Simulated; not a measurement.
Mulliken charges of C2H4BP, SMILES `C#CBP` from r2SCAN/def2-TZVPP (PBE0-D4/def2-TZVP geometry).

```json
{"atom": "C1", "x (Å)": "0.217", "y (Å)": "1.344", "z (Å)": "-1.815", "charge (e)": "-0.083"}
{"atom": "C2", "x (Å)": "0.130", "y (Å)": "0.897", "z (Å)": "-0.695", "charge (e)": "-0.181"}
{"atom": "B3", "x (Å)": "0.009", "y (Å)": "0.324", "z (Å)": "0.689", "charge (e)": "-0.021"}
{"atom": "P4", "x (Å)": "0.395", "y (Å)": "-1.480", "z (Å)": "1.026", "charge (e)": "-0.021"}
{"atom": "H5", "x (Å)": "0.293", "y (Å)": "1.746", "z (Å)": "-2.799", "charge (e)": "0.236"}
{"atom": "H6", "x (Å)": "-0.201", "y (Å)": "1.040", "z (Å)": "1.621", "charge (e)": "0.019"}
{"atom": "H7", "x (Å)": "-0.179", "y (Å)": "-2.134", "z (Å)": "-0.086", "charge (e)": "0.027"}
{"atom": "H8", "x (Å)": "-0.573", "y (Å)": "-1.796", "z (Å)": "2.004", "charge (e)": "0.023"}
```

Q: By hand: the dipole of these point charges (1 e Å = 4.8032 D).

A: Σ q r = (-0.003, 0.083, -0.346) e Å, of length 0.356 e Å = 1.71 D.

Q: How does the dipole of the full density compare? (An estimate is asked.)

A: Computed: (-0.108, -0.031, -0.164) e Å, 0.95 D; the point charges give 1.80 times that, at 40° from its direction.

Point charges leave out the atoms' own dipoles, such as those of lone pairs, and Mulliken's split depends on the basis, so the two needn't agree.

Wall times of runs on this molecule (8 atoms): PBE0-D4/def2-TZVPP single point, 2.5 s; PBE0-D4/def2-TZVP relaxation, 21 s; PBE0-D4/def2-TZVP vibrational analysis, 94 s. They ran on 2 threads of Arm Neoverse V1. The hosts were shared with other jobs. The program was a development build.
